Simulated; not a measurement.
Charge is removed step by step from the 6s down level of the einsteinium ion Es+, starting from [Xe] 4f14 5d10 5f11 6s(up 1, down 1) 6p6 7s1. Method: scalar-relativistic Kohn-Sham, PBE, spin-polarised, spherical densities, point nucleus; open shells are filled with parallel spins first (spin-orbit coupling, left out, can overturn this in heavy ions); computed with a radial shooting solver on a logarithmic mesh with Libxc functionals.

removed (e)  E - E(0) (eV)  eigenvalue (eV)  E minus straight line (eV)
0                    0.000          -64.005                       0.000
0.1                  6.452          -65.210                      -0.563
0.2                 13.025          -66.431                      -1.004
0.3                 19.721          -67.667                      -1.322
0.4                 26.541          -68.917                      -1.516
0.5                 33.487          -70.180                      -1.585
0.6                 40.560          -71.455                      -1.526
0.7                 47.761          -72.743                      -1.340
0.8                 55.091          -74.041                      -1.024
0.9                 62.552          -75.350                      -0.578
1                   70.143          -76.669                       0.000

Removing the whole electron costs 70.143 eV by Delta-SCF, against 64.005 eV from minus the eigenvalue at the starting occupation. Slater's transition state (half an electron removed) gives 70.180 eV. Integrating minus the eigenvalue over the occupation (Janak's theorem) gives 70.232 eV. In this scalar-relativistic scheme the density is built from large components alone, so the theorem holds only approximately. The mean slope of the eigenvalue, de/dn, is 12.7 eV per electron.

Time and hardware: 11 timed runs behind this took 0.51 to 0.53 s of wall time each (median 0.53 s), on one thread (processor not recorded).
